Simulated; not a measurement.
Reaction: BP2H5 (SMILES PBP) → BP2H4 (SMILES B([PH])P, doublet) + H (doublet) (the H-P bond breaks)
Each species at its own B3LYP-D3(BJ)/def2-TZVP minimum.

Total energies in hartree. UHF or UKS for unpaired electrons; spin-orbit terms are left out. Correlated methods leave the cores frozen. No relativity. Where a partner has so few electrons that a lower coupled-cluster level is exact, that level stands in.

```tsv
species	HF/cc-pV(T+d)Z	CCSD(T)/cc-pV(T+d)Z	HF/cc-pV(Q+d)Z	CCSD(T)/cc-pV(Q+d)Z	CCSD(T)/cc-pV(D+d)Z	CCSDT(Q)/cc-pV(D+d)Z
1: BP2H5 (SMILES PBP)	-709.09867	-709.59019	-709.10695	-709.62488	-709.47133	-709.47372
2: BP2H4 (SMILES PB[PH], doublet)	-708.49444	-708.95365	-708.50256	-708.98657	-708.84006	-708.84277
3: H (doublet)	-0.49981	-0.49981	-0.49995	-0.49995	-0.49928	-0.49928
```

Task: Work out the bond dissociation energy (electronic) in kJ/mol: take Hartree-Fock from cc-pV(Q+d)Z, extrapolate the CCSD(T) correlation energy as X^-3 (X = 3, 4), and add CCSDT(Q) - CCSD(T) in cc-pV(D+d)Z. 1 hartree = 2625.5 kJ/mol.

Result: 
Species 1: correlation (64·(-0.51793) - 27·(-0.49152))/37 = -0.53720; step -0.00239; E1 = -709.10695 + (-0.53720) + (-0.00239) = -709.64654
Species 2: correlation (64·(-0.48401) - 27·(-0.45921))/37 = -0.50211; step -0.00271; E2 = -708.50256 + (-0.50211) + (-0.00271) = -709.00738
Species 3: correlation (64·(0.00000) - 27·(0.00000))/37 = 0.00000; step +0.00000; E3 = -0.49995 + (0.00000) + (+0.00000) = -0.49995
-1·E1 +1·E2 +1·E3 = 0.13921 hartree = 365.5 kJ/mol.
